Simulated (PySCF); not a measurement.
# Np⁷⁰⁺: ionisation energy

Np⁷⁰⁺ [Ar] 3d5 (6S) → Np⁷¹⁺ [Ar] 3d4 (5D), as a difference of total energies. Computed with PySCF 2.14 in an even-tempered Gaussian basis (16 s from 22 bohr⁻², ratio 2.5; 10 p from 29 bohr⁻², ratio 2.5; 7 d from 29 bohr⁻², ratio 2.5; 4 f from 110 bohr⁻², ratio 2.7; 3 g from 160 bohr⁻², ratio 2.7), with no relativity, point nucleus. Correlated levels: outer shells: [Ne] frozen; virtual orbitals above 40 to 60 times the deepest correlated orbital energy dropped. The calculations carry no spin-orbit coupling.

| method | ionisation energy (eV) |
| --- | --- |
| UHF | 8535.1 |
| MP2 (outer shells) | 8534.5 |
| SCS-MP2 (outer shells) | 8533.8 |
| CCSD (outer shells) | 8534.1 |
| CCSD(T) (outer shells) | 8534.0 |

Spin-orbit coupling is strong in these open shells (close to jj coupling). The scalar numbers leave it out and a first-order estimate fails, so it can dominate the gap to the real levels.

All relativistic terms are absent from these numbers, so their closeness to the reference says little about the methods.

For comparison: 8480 ± 60 eV (theoretical estimate listed by NIST; NIST Atomic Spectra Database, ionization energies).
